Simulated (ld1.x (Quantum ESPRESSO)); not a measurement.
## Building the TM potential for europium (Eu) (PBE, scalar-relativistic).

* Element: Eu (Z = 63)
* Generator: ld1.x (Quantum ESPRESSO) 7.5
* Type: norm-conserving Troullier–Martins (Kleinman–Bylander form)
* Functional: PBE
* Relativity: scalar-relativistic
* Frozen core: [Kr] 4d10 4f6
* Valence charge: 11
* Reference configuration: 5s2 5p6 5d1 6s1.5 6p0.5
* Partial waves: 5p (bound): rc 1.90 bohr; 5d (bound): rc 3.00 bohr; 5s (bound): rc 2.10 bohr
* Local potential: the s channel
* Core correction: Bessel-smoothed model core inside 1.25 bohr

Occupied shells without a wave of their own: 6p, 6s. They enter only through the test configuration that unscreens the potential, and ld1.x also counts them in the model core charge.

All-electron outer shells of the reference configuration (PBE, scalar-relativistic, ld1.x):

| shell | level (eV) | outermost node (bohr) | outermost maximum (bohr) |
| --- | --- | --- | --- |
| 4d | -142.23 | 0.27 | 0.57 |
| 5s | -48.88 | 0.67 | 1.21 |
| 5p | -27.28 | 0.72 | 1.38 |
| 4f | -9.01 | – | 0.59 |
| 6s | -4.43 | 1.63 | 3.43 |
| 5d | -3.15 | 0.81 | 1.98 |
| 6p | -1.63 | 1.95 | 4.57 |

Calculated quality:

| Quantity | Value |
| --- | --- |
| Cutoffs needed | 40 Ry and 60 Ry (the cutoffs (Ry, on a coarse ladder) from which the occupation-weighted sum of valence levels, in a spherical-Bessel basis at the reference potential, stays within 10 and 1 mRy of its value at 400 Ry) |
| Ghost test | no extra level below or beside the all-electron valence levels (p, d, s, f tested) (spherical-Bessel basis up to 400 Ry, 20 bohr box) |
| Largest excitation error | -3783 meV (all-electron minus pseudo) for 5s2 5p6 5d0 6s0 6p0, out of 7 test configurations |

The potential misses its own reference levels by up to 0.8 eV. ld1.x takes every shell without a wave as core, so the model core holds the 6p, 6s electrons as well and exchange and correlation see them twice. This cancels in the reference configuration, but the file is broken for other ones, and its errors say nothing about a proper core correction.

Generation and tests took about 1.7 s on one core of a shared server CPU.
